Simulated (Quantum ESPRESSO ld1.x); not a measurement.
Species: Cr5+. Configuration: [Ar] 4s1 (not the ground configuration).

All-electron calculation, Dirac Kohn-Sham, PBE, spin-unpolarised, spherical densities, point nucleus. Program: ld1.x of Quantum ESPRESSO 7.5.

Energy parts (eV):
| part | energy |
|---|---|
| total | -28388.2 |
| kinetic | 28731.3 |
| electron-nucleus | -65976.2 |
| Hartree | 10098.9 |
| exchange-correlation | -1242.2 |

Orbitals (lengths in bohr, moments of r in powers of bohr; r(90%) holds 90 % of the orbital's charge):
[
 {"orbital": "1s1/2", "occ.": "2", "eigenvalue (eV)": "-5977.28", "<r^4>": "0.00007599", "r(90%)": "0.114", "small-component weight": "7.42e-03"},
 {"orbital": "2s1/2", "occ.": "2", "eigenvalue (eV)": "-768.827", "<r^4>": "0.01795", "r(90%)": "0.454", "small-component weight": "1.33e-03"},
 {"orbital": "2p1/2", "occ.": "2", "eigenvalue (eV)": "-667.853", "<r^4>": "0.01371", "r(90%)": "0.423", "small-component weight": "1.31e-03"},
 {"orbital": "2p3/2", "occ.": "4", "eigenvalue (eV)": "-659.224", "<r^4>": "0.01423", "r(90%)": "0.427", "small-component weight": "1.29e-03"},
 {"orbital": "3s1/2", "occ.": "2", "eigenvalue (eV)": "-164.205", "<r^4>": "1.053", "r(90%)": "1.25", "small-component weight": "3.20e-04"},
 {"orbital": "3p1/2", "occ.": "2", "eigenvalue (eV)": "-135.087", "<r^4>": "1.274", "r(90%)": "1.32", "small-component weight": "2.91e-04"},
 {"orbital": "3p3/2", "occ.": "4", "eigenvalue (eV)": "-133.850", "<r^4>": "1.310", "r(90%)": "1.33", "small-component weight": "2.88e-04"},
 {"orbital": "3d3/2", "occ.": "0", "eigenvalue (eV)": "-88.1011", "<r^4>": "1.902", "r(90%)": "1.46", "small-component weight": "2.23e-04"},
 {"orbital": "3d5/2", "occ.": "0", "eigenvalue (eV)": "-87.9432", "<r^4>": "1.915", "r(90%)": "1.46", "small-component weight": "2.22e-04"},
 {"orbital": "4s1/2", "occ.": "1", "eigenvalue (eV)": "-57.0721", "<r^4>": "29.53", "r(90%)": "2.88", "small-component weight": "8.97e-05"},
 {"orbital": "4p1/2", "occ.": "0", "eigenvalue (eV)": "-48.7386", "<r^4>": "40.86", "r(90%)": "3.13", "small-component weight": "7.95e-05"},
 {"orbital": "4p3/2", "occ.": "0", "eigenvalue (eV)": "-48.4881", "<r^4>": "41.65", "r(90%)": "3.14", "small-component weight": "7.90e-05"},
 {"orbital": "5s1/2", "occ.": "0", "eigenvalue (eV)": "-28.6056", "<r^4>": "326.8", "r(90%)": "5.20", "small-component weight": "4.23e-05"}
]

The highest occupied level is 4s1/2 at -57.072 eV. The configuration is held as typed, so some empty levels lie below it. Summed over all electrons, <r^2> = 12.28 bohr^2, which gives a Langevin (diamagnetic) susceptibility term of -9.72 x 10^-6 cm^3/mol.

Time and hardware: the run behind this took 0.69 s of wall time on one thread (processor not recorded).
